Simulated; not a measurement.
Basis-set extrapolation for `C=C1[NH][AlH][CH2]O1` (PBE0-D4/def2-TZVP geometry, frozen core). Multiplicity 1, RHF reference.

```json
{"": "HF", "def2-TZVPP": "-488.422235", "def2-QZVPP": "-488.440640"}
{"": "MP2 correlation", "def2-TZVPP": "-0.998224", "def2-QZVPP": "-1.068674"}
{"": "CCSD(T) correlation", "def2-TZVPP": "-1.077717", "def2-QZVPP": "not run"}
```

Energies in hartree. Use E(X) = E(∞) + A·exp(−7.88·√X) for Hartree–Fock and E(X) = E(∞) + B·X^(−2.97) for correlation, with X = 3 and 4, and add CCSD(T) minus MP2 of the smaller set to the MP2 limit.

Q: What is the CCSD(T) energy at the basis-set limit?

A: HF limit: -488.440640 + (-0.018405) × 0.13774 = -488.44318. MP2 limit: -1.068674 + (-0.070450) × 0.74074 = -1.12086. Higher-order term: -1.077717 − (-0.998224) = -0.07949. Total: -489.64353 hartree, 377.0 kJ/mol below CCSD(T)/def2-TZVPP.

Wall-clock times of runs on this molecule (12 atoms): PBE0-D4/def2-TZVPP single point, 4.2 s; CCSD(T)/def2-TZVPP single point, 4.9 min. They ran on 4 threads of Arm Neoverse V2. The hosts were shared, and the program was a development build.
